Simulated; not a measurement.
Q: Es94+, configuration [He] 2s2 2p1. All-electron calculation, Dirac Kohn-Sham, exchange-only PBE, spin-unpolarised, spherical densities, finite nucleus; open shells fill j = l - 1/2 first; Fermi nuclear charge, rms radius 5.85 fm (estimated from 0.836 A^(1/3) + 0.57 fm). Program: a radial shooting solver on a logarithmic mesh with Libxc functionals. Some entries of the table are withheld. Estimate them.

orbital,occ.,eigenvalue (eV),r(max) (bohr),<1/r> (bohr^-1)
1s1/2,2,-151985.9,(1),140.9
2s1/2,2,(2),(3),37.50
2p1/2,1,(4),0.02933,(5)
2p3/2,0,(6),0.03877,(7)

A: 
(1) 1s1/2 r(max) (bohr): 0.007056
(2) 2s1/2 eigenvalue (eV): -38339.39
(3) 2s1/2 r(max) (bohr): 0.04244
(4) 2p1/2 eigenvalue (eV): -37942.52
(5) 2p1/2 <1/r> (bohr^-1): 37.48
(6) 2p3/2 eigenvalue (eV): -31920.64
(7) 2p3/2 <1/r> (bohr^-1): 25.78

The calculation behind this took 0.03 s of wall time on one thread (processor not recorded).
